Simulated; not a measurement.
`C[SiH](O)Cl` + H₂S → `O[SiH](S)Cl` + CH₄  (ligand exchange at the Si–C bond)

Gas-phase electronic energies from the program, PBE0-D4/def2-TZVP geometries. CBS: MP2 limit from def2 TZ/QZ plus the TZ coupled-cluster correction, frozen cores. This one scheme is used for every species. Functionals use def2-TZVPP. B3LYP here is the variant with VWN-RPA as its local correlation; programs differ in this. HSE06 is defined as in plane-wave codes. One conformer a species, not always the lowest.

| level | ΔE (kJ/mol) | difference from CCSD(T)/CBS |
| --- | --- | --- |
| LDA (SPW92) | -60.2 | 0.0 |
| PBE-D4 | -64.5 | -4.3 |
| revPBE-D4 | -65.5 | -5.3 |
| BLYP-D4 | -63.1 | -2.9 |
| B97M-V | -64.0 | -3.8 |
| PBE0-D4 | -63.0 | -2.8 |
| B3LYP-D4 | -61.9 | -1.7 |
| r2SCANh-D4 | -63.7 | -3.5 |
| r2SCAN0-D4 | -62.9 | -2.7 |
| HSE06-D4 | -63.2 | -3.0 |
| CAM-B3LYP-D4 | -57.8 | 2.4 |
| ωB97X-V | -58.9 | 1.3 |
| ωB97M-V | -58.9 | 1.3 |
| B2PLYP | -60.5 | -0.3 |
| PBE-QIDH | -62.0 | -1.8 |
| PBE | -63.2 | -3.0 |
| revPBE | -63.5 | -3.3 |
| BLYP | -60.2 | 0.0 |
| r2SCAN | -64.1 | -3.9 |
| PBE0 | -61.8 | -1.6 |
| B3LYP | -59.3 | 0.9 |
| r2SCANh | -63.5 | -3.3 |
| r2SCAN0 | -62.7 | -2.5 |
| HSE06 | -62.0 | -1.8 |
| BHLYP | -58.1 | 2.1 |
| CAM-B3LYP | -56.5 | 3.7 |
| HF/def2-SVP | -54.3 | 5.9 |
| MP2/def2-SVP | -59.2 | 1.0 |
| CCSD/def2-SVP | -54.7 | 5.5 |
| HF/def2-TZVPP | -56.3 | 3.9 |
| MP2/def2-TZVPP | -62.2 | -2.0 |
| SCS-MP2/def2-TZVPP | -59.7 | 0.5 |
| CCSD/def2-TZVPP | -55.5 | 4.7 |
| CCSD(T)/def2-TZVPP | -57.3 | 2.9 |
| HF/def2-QZVPP | -55.7 | 4.5 |
| MP2/def2-QZVPP | -63.6 | -3.4 |
| SCS-MP2/def2-QZVPP | -61.1 | -0.9 |
| HF/CBS(def2) | -55.6 | 4.6 |
| MP2/CBS(def2) | -65.1 | -4.9 |
| CCSD/CBS(def2) | -58.4 | 1.8 |
| CCSD(T)/CBS | -60.2 | 0 |

Largest T1 diagnostic among the species: 0.011.

Leaving LDA and LC-ωPBE aside and taking each functional with its dispersion term where it has one, the values spread over 7.7 kJ/mol, from revPBE-D4 to CAM-B3LYP-D4. At CCSD(T), def2-SVP lies +4.4 kJ/mol from the extrapolated value and def2-TZVPP +2.9 kJ/mol.

CCSD(T)/CBS has its own doubt, a few kJ/mol and more with outer-core shells, so smaller differences from it don't rank the levels.

Wall-clock times of runs on species here (3 to 9 atoms): CCSD(T)/def2-SVP single point (4 runs), 0.15 to 3.6 s each; PBE-D4/def2-TZVPP single point (4 runs), 0.2 to 3.5 s each; LC-wPBE/def2-TZVPP single point, 3.2 s; wB97X-V/def2-TZVPP single point (4 runs), 0.45 to 11 s each; PBE0-D4/def2-TZVP relaxation (4 runs), 0.6 to 45 s each; PBE0-D4/def2-TZVP vibrational analysis (4 runs), 1.7 s to 2.5 min each. They ran on 2 threads of Arm Neoverse V1 (where recorded). Some hosts were shared, so the times are rough. The program was a development build.
